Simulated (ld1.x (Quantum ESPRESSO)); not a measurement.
# PBEsol TM dataset for americium, scalar-relativistic all-electron reference.

Am (Z = 95), norm-conserving Troullier–Martins (Kleinman–Bylander form), made with ld1.x (Quantum ESPRESSO) 7.5 (PBEsol, scalar-relativistic). Core [Xe] 4f14 5d10, reference 5f6.5 6s2 6p6 6d0.5 7s2 7p0. Waves: 6p (bound): rc 2.20 bohr; 6d (bound): rc 2.75 bohr; 5f (bound): rc 1.15 bohr; 6s (bound): rc 2.05 bohr. Local part: the s channel. Core correction: none.

Occupied shells without a wave of their own: 7s. They enter only through the test configuration that unscreens the potential.

All-electron outer shells of the reference configuration (PBEsol, scalar-relativistic, ld1.x):

```csv
shell,level (eV),outermost node (bohr),outermost maximum (bohr)
5p,-234.97,0.39,0.67
5d,-113.32,0.41,0.75
6s,-52.50,0.73,1.26
6p,-24.15,0.83,1.52
5f,-4.26,0.41,0.95
7s,-4.22,1.65,3.35
6d,-1.68,1.00,2.36
7p,-1.02,2.12,4.93
```

Calculated quality:

* Configuration tests: 5 of 7 tests not solved or not reliable (4 of them converged, to errors over 20 eV); not counted: 5f7 6s2 6p6 6d0 7s2 7p0 (pseudo-atom not self-consistent, printed error -2200 eV); 5f6 6s2 6p6 6d0 7s2 7p0 (converged, but collapsed or in another state, printed error +22.1 eV); 5f7 6s2 6p5 6d0 7s2 7p0 (converged, but collapsed or in another state, printed error +21.9 eV); 2 more

An occupied level of the Bessel-basis test differs from the generator's by 1.15 Ry, so cutoffs and ghosts were not judged. The potential misses its own reference levels by up to 15.1 eV, so it is not fit for use.

Generation and tests took about 11 s on one core of a shared server CPU.
